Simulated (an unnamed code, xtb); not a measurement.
**Isomers of C4H8Si in order of energy**

10 gas-phase structures of C4H8Si, from a drawn sample of its isomers (lower ones may exist). Each was relaxed with GFN2-xTB:

A. `CC#C[SiH2]C`, a singlet
B. `C=CC(=C)[SiH3]`, a singlet
C. `[SiH3]C=C1CC1`, a singlet
D. `CC1=CC[SiH2]1`, a singlet
E. `CC#CC[SiH3]`, a singlet
F. `C1=C[SiH2]CC1`, a singlet
G. `C[C@@H]1C=C[SiH2]1`, a singlet
H. `C#C[SiH2]CC`, a singlet
I. `[SiH3][C@@H]1[C@H]2C[C@@H]12`, a singlet
J. `[SiH3]C1=CCC1`, a singlet

Question: Make a reasoned guess at their ranking by r2SCAN-D4/def2-SVP single-point energy.

Answer: Calculated order at r2SCAN-D4/def2-SVP: F (0.0), D (16.8), A (18.0), G (21.2), B (23.2), H (29.0), J (29.7), E (32.5), C (36.7), I (43.6) kcal/mol. Less than 1 kcal/mol parts H and J, so the order within that pair means little.

Energies above the lowest of each column, in kcal/mol; the last columns are at PBE0-D3(BJ)/def2-SVP geometries and were run for some of them only (a dash: not run or not comparable):

| structure | GFN2-xTB | HF/STO-3G | r2SCAN-D4/def2-SVP | PBE0-D3(BJ)/def2-SVP | CCSD(T)/def2-SVP + ΔMP2/def2-TZVPP |
| --- | --- | --- | --- | --- | --- |
| F | 0.0 | 0.0 | 0.0 | 0.0 | 0.0 |
| D | 15.2 | 25.6 | 16.8 | 15.0 | 15.3 |
| A | 19.3 | 23.3 | 18.0 | 21.6 | 14.1 |
| G | 19.2 | 30.3 | 21.2 | – | – |
| B | 18.6 | 50.4 | 23.2 | – | – |
| H | 29.0 | 32.4 | 29.0 | – | – |
| J | 12.3 | 33.4 | 29.7 | – | – |
| E | 16.4 | 38.9 | 32.5 | – | – |
| C | 19.7 | 52.1 | 36.7 | – | – |
| I | 28.2 | 60.6 | 43.6 | – | – |

Every level run on F puts it lowest or level with the lowest. CCSD(T)/def2-SVP + ΔMP2/def2-TZVPP orders those it was run on as F (0.0), A (14.1), D (15.3) kcal/mol. Flexible structures stand in one conformer each, not always the lowest. A keeps a small imaginary mode. Frequencies (GFN2-xTB) were run for A, D, F alone. ΔMP2 is the change of the MP2 energy from the smaller to the larger basis.

Over these structures GFN2-xTB departs from r2SCAN-D4/def2-SVP by 7.3 kcal/mol on average once a common shift is removed. The r2SCAN-D4/def2-SVP energy: about 1.9 s on a shared host (unnamed code).

Hardware used for the timed runs behind this: 2 threads of Intel Xeon at 2.7 GHz. The machines were shared, and the unnamed code was a development build.
